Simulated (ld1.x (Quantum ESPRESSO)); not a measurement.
# PW91 PAW dataset for strontium (Sr), scalar-relativistic all-electron reference.

ld1.x (Quantum ESPRESSO) 7.5 input, shortened:

```
&input
   title='Sr', zed=38., rel=1, dft='PW91', iswitch=3,
   config='[Kr] 4d0 5s1.5 5p0'
 /
 &inputp
   pseudotype=3, lpaw=.true., tm=.true., lloc=-1, rcloc=1.55,
   nlcc=.true., new_core_ps=.true., rcore=1.20,
   which_augfun='PSQ', rmatch_augfun_nc=.true.
 /
6
4S  1  0   2.00   0.00  1.75  1.85  0.0
5S  2  0   1.50   0.00  1.75  1.85  0.0
4P  2  1   6.00   0.00  2.20  2.75  0.0
5P  3  1   0.00   0.00  2.20  2.75  0.0
4D  3  2   0.00   0.00  2.20  2.55  0.0
4D  3  2   0.00   3.70  2.20  2.55  0.0
 &test
   configts(1)='4s2 4p6 4d0 5s1.5 5p0'
 /
```

All-electron outer shells of the reference configuration (PW91, scalar-relativistic, ld1.x):

| shell | level (eV) | outermost node (bohr) | outermost maximum (bohr) |
| --- | --- | --- | --- |
| 3d | -131.18 | – | 0.38 |
| 4s | -43.97 | 0.59 | 1.19 |
| 4p | -25.86 | 0.61 | 1.33 |
| 5s | -5.90 | 1.64 | 3.58 |
| 4d | -3.93 | 0.65 | 2.06 |
| 5p | -3.30 | 1.94 | 4.54 |

What the tests gave:

- Largest excitation error: +10 meV (all-electron minus pseudo) for 4s2 4p6 4d1 5s0 5p0, out of 7 test configurations
- Lowest eigenvalue of the overlap operator: -0.52 (p channel); it is negative, so in a basis up to 400 Ry S is not positive definite and the file is unfit for use
- Density cutoff estimated by the generator: 121 Ry

The ghost test of this file was not conclusive. Its overlap operator is not positive definite in a basis up to 400 Ry (lowest eigenvalue p -0.52), so the file is unfit for use: the generalised eigenproblem breaks down once the basis is large enough, and its test numbers describe a broken file.

Generation and tests took about 3 s on one core of a shared server CPU.
